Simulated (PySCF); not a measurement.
Does the answer move with the share of exact exchange?

Compound: C3H7ClGe.
InChI=1S/C3H7ClGe/c4-5-2-1-3-5/h5H,1-3H2

PySCF, def2-SVPD basis, density fitting, gas phase, PBE0-D3(BJ)/def2-SVP geometry; singlet excitations by full TDDFT with frozen cores, triplets by Tamm–Dancoff TDDFT and ionisation energies by ΔSCF, from the lowest of the holes tried. One functional is left out:

| functional | exact exchange (%) | HOMO energy (eV) | LUMO energy (eV) | lowest singlet excitation (eV) | lowest triplet excitation (eV) | mean polarisability (au) | vertical ionisation energy (eV) |
| --- | --- | --- | --- | --- | --- | --- | --- |
| LDA | 0 | -6.87 | -1.26 | 5.81 | 5.47 | 83.0 | 9.73 |
| PBE | 0 | -6.75 | -1.03 | 5.90 | 5.51 | 82.1 | 9.57 |
| B3LYP | 20 | -7.75 | -0.40 | 6.30 | 5.85 | 80.0 | 9.85 |
| BHandHLYP | 50 | -9.08 | 0.71 | 6.93 | 6.38 | 77.0 | 10.02 |

**Question.** Predict the row of PBE0 (25 % exact exchange) by straight lines through the other rows, and check it.

**Answer.** 
```json
{"property": "HOMO energy (eV)", "line": "-7.95", "computed": "-7.98", "computed − line": "-0.03", "B3LYP (20 %), for comparison": "-7.75"}
{"property": "LUMO energy (eV)", "line": "-0.22", "computed": "-0.13", "computed − line": "+0.09", "B3LYP (20 %), for comparison": "-0.40"}
{"property": "lowest singlet excitation (eV)", "line": "6.40", "computed": "6.48", "computed − line": "+0.08", "B3LYP (20 %), for comparison": "6.30"}
{"property": "lowest triplet excitation (eV)", "line": "5.94", "computed": "6.00", "computed − line": "+0.06", "B3LYP (20 %), for comparison": "5.85"}
{"property": "mean polarisability (au)", "line": "79.7", "computed": "78.9", "computed − line": "-0.8", "B3LYP (20 %), for comparison": "80.0"}
{"property": "vertical ionisation energy (eV)", "line": "9.85", "computed": "9.89", "computed − line": "+0.04", "B3LYP (20 %), for comparison": "9.85"}
```

Wall times with 12 atoms in the input: TDDFT BHandHLYP/def2-SVPD, 85 s; TDDFT PBE0/def2-SVPD, 93 s; TDDFT LDA/def2-SVPD, 1.9 min; TDDFT B3LYP/def2-SVPD, 2.1 min; TDDFT PBE/def2-SVPD, 2.6 min. They ran on one thread of Arm Neoverse V1 or Intel Xeon Platinum 8488C. Each time covers all that its run computed. The hosts were shared with other jobs.
